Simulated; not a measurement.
Relaxation of [HO2]− (intended: bonds O1–O2, O2–H3; all coordinates scaled by 0.88). Method: Hartree-Fock/def2-TZVPD, restricted.

Input:
```yaml
crystal:
  periodic: [false, false, false]
  atoms:
    - { symbol: O, position_ang: [0.9205, -0.2189, 0.0207] }
    - { symbol: O, position_ang: [-0.183, 0.4295, -0.0003] }
    - { symbol: H, position_ang: [-0.7375, -0.2107, -0.0204] }
basis:
  gaussian: { orbitals: def2-TZVPD }
hamiltonian:
  xc: hf
total_charge: -1
magnetization:
  spin_polarized: false
relax:
  f_tol: 0.004
  max_steps: 150
  escape_saddle: false
```

Output:

```
[...]
integrals: 0.01 GiB planned
481 factors; their error is unknown
mean field: 0.11 GiB planned
mean field evaluation 1: about -4084.9720 eV, gradient 3.1e1 eV
mean field evaluation 2: about -4086.3287 eV, gradient 1.8e1 eV
mean field evaluation 4: about -4086.7863 eV, gradient 7.6e-1 eV
mean field evaluation 8: about -4086.7894 eV, gradient 1.1e-1 eV
mean field evaluation 16: about -4085.0383 eV, gradient 3.1e1 eV
mean field -4086.86755074 eV, -150.1896123113 hartree, gradient 1.5e-5 eV, S^2 0.000000; 0 other end points of the search recorded, 0 dependent functions left out
the calculation of the forces begins
reference -4086.86755074 eV, -150.1896123113 hartree; 9, 9 occupied and 80, 80 virtual orbitals, 481 factors
relax step   1: F+E_penalty+E_count = -4086.86755074 eV  Δ(F+E_penalty+E_count) = +0.000e0 eV  max|allowed force component| = 8.834e0 eV/Å  Δτ_max = 0.0000 Å  (37 SCF iters, accepted)
these checks for a lower state are left out or cut short: starts, cluster_reference, orbital_swaps, neighbouring_geometries, increment
integrals: 0.01 GiB planned
481 factors; their error is unknown
mean field: 0.11 GiB planned
mean field -4087.69359552 eV, -150.2199688970 hartree, gradient 1.1e-5 eV, S^2 0.000000; 0 other end points of the search recorded, 0 dependent functions left out
the calculation of the forces begins
reference -4087.69359552 eV, -150.2199688970 hartree; 9, 9 occupied and 80, 80 virtual orbitals, 481 factors
relax step   2: F+E_penalty+E_count = -4087.69359552 eV  Δ(F+E_penalty+E_count) = -8.260e-1 eV  max|allowed force component| = 2.653e0 eV/Å  Δτ_max = 0.0762 Å  (41 SCF iters, accepted)
these checks for a lower state are left out or cut short: starts, cluster_reference, orbital_swaps, neighbouring_geometries, increment
integrals: 0.01 GiB planned
481 factors; their error is unknown
mean field: 0.11 GiB planned
mean field evaluation 32: about -4087.8046 eV, gradient 2.3e-5 eV
mean field -4087.80464487 eV, -150.2240498855 hartree, gradient 2.3e-5 eV, S^2 0.000000; 0 other end points of the search recorded, 0 dependent functions left out
the calculation of the forces begins
reference -4087.80464487 eV, -150.2240498855 hartree; 9, 9 occupied and 80, 80 virtual orbitals, 481 factors
relax step   3: F+E_penalty+E_count = -4087.80464487 eV  Δ(F+E_penalty+E_count) = -1.110e-1 eV  max|allowed force component| = 6.316e-1 eV/Å  Δτ_max = 0.0447 Å  (35 SCF iters, accepted)
these checks for a lower state are left out or cut short: starts, cluster_reference, orbital_swaps, neighbouring_geometries, increment
integrals: 0.01 GiB planned
481 factors; their error is unknown
mean field: 0.11 GiB planned
mean field -4087.81357354 eV, -150.2243780080 hartree, gradient 1.7e-5 eV, S^2 0.000000; 0 other end points of the search recorded, 0 dependent functions left out
the calculation of the forces begins
reference -4087.81357354 eV, -150.2243780080 hartree; 9, 9 occupied and 80, 80 virtual orbitals, 481 factors
relax step   4: F+E_penalty+E_count = -4087.81357354 eV  Δ(F+E_penalty+E_count) = -8.929e-3 eV  max|allowed force component| = 1.476e-1 eV/Å  Δτ_max = 0.0175 Å  (35 SCF iters, accepted)
these checks for a lower state are left out or cut short: starts, cluster_reference, orbital_swaps, neighbouring_geometries, increment
integrals: 0.01 GiB planned
481 factors; their error is unknown
mean field: 0.11 GiB planned
mean field -4087.81392861 eV, -150.2243910567 hartree, gradient 2.6e-5 eV, S^2 0.000000; 0 other end points of the search recorded, 0 dependent functions left out
the calculation of the forces begins
reference -4087.81392861 eV, -150.2243910567 hartree; 9, 9 occupied and 80, 80 virtual orbitals, 481 factors
relax step   5: F+E_penalty+E_count = -4087.81392861 eV  Δ(F+E_penalty+E_count) = -3.551e-4 eV  max|allowed force component| = 1.072e-1 eV/Å  Δτ_max = 0.0068 Å  (36 SCF iters, accepted)
these checks for a lower state are left out or cut short: starts, cluster_reference, orbital_swaps, neighbouring_geometries, increment
integrals: 0.01 GiB planned
481 factors; their error is unknown
mean field: 0.11 GiB planned
mean field -4087.81421996 eV, -150.2244017636 hartree, gradient 1.2e-5 eV, S^2 0.000000; 0 other end points of the search recorded, 0 dependent functions left out
the calculation of the forces begins
reference -4087.81421996 eV, -150.2244017636 hartree; 9, 9 occupied and 80, 80 virtual orbitals, 481 factors
relax step   6: F+E_penalty+E_count = -4087.81421996 eV  Δ(F+E_penalty+E_count) = -2.913e-4 eV  max|allowed force component| = 5.236e-4 eV/Å  Δτ_max = 0.0038 Å  (38 SCF iters, accepted)
integrals: 0.01 GiB planned
481 factors; their error is unknown
mean field: 0.11 GiB planned
mean field evaluation 64: about -4087.7465 eV, gradient 6.0e-1 eV
mean field -4087.81421996 eV, -150.2244017636 hartree, gradient 1.2e-5 eV, S^2 0.000000; 1 other end points of the search recorded, 0 dependent functions left out
the calculation of the forces begins
reference -4087.81421996 eV, -150.2244017636 hartree; 9, 9 occupied and 80, 80 virtual orbitals, 481 factors
Total energy: -4087.81421996 eV, -150.2244017636 hartree
Atom 0 at     1.052644    -0.245637     0.023718 Å, force    -0.000316     0.000307    -0.000005 eV/Å
Atom 1 at    -0.213227     0.473076    -0.000620 Å, force     0.000349    -0.000524     0.000004 eV/Å
Atom 2 at    -0.839417    -0.227539    -0.023098 Å, force    -0.000033     0.000217     0.000001 eV/Å
Dipole moment:    -0.547478    -0.078147    -0.014371 e Å
```

Vibrations at the relaxed geometry, end of the output:

```
these checks for a lower state are left out or cut short: stability, starts, cluster_reference, orbital_swaps, neighbouring_geometries, increment
integrals: 0.01 GiB planned
481 factors; their error is unknown
mean field: 0.11 GiB planned
mean field evaluation 96: about -4087.8140 eV, gradient 4.3e-1 eV
mean field -4087.81416417 eV, -150.2243997131 hartree, gradient 2.2e-6 eV, S^2 0.000000; 0 other end points of the search recorded, 0 dependent functions left out
the calculation of the forces begins
reference -4087.81416417 eV, -150.2243997131 hartree; 9, 9 occupied and 80, 80 virtual orbitals, 481 factors
Total energy: -4087.81421996 eV, -150.2244017636 hartree
Atom 0 at     1.052644    -0.245637     0.023718 Å, force    -0.000317     0.000306    -0.000005 eV/Å
Atom 1 at    -0.213227     0.473076    -0.000620 Å, force     0.000351    -0.000522     0.000004 eV/Å
Atom 2 at    -0.839416    -0.227539    -0.023098 Å, force    -0.000034     0.000216     0.000001 eV/Å
Dipole moment:    -0.547478    -0.078147    -0.014371 e Å
Vibrations: 919.68 1299.31 4122.24 cm⁻¹, zero-point energy 0.393107 eV
```

Outcome: the intended bonds are there; minimum. Bonds are judged by distance (1.2 times the sum of covalent radii, 1.32 for bridging hydrogen, 1.5 where pieces are held stiffly; atoms across a flat four-ring of two O, N, S or halogen bridges, and doubly bridged s-block atoms, are not joined).
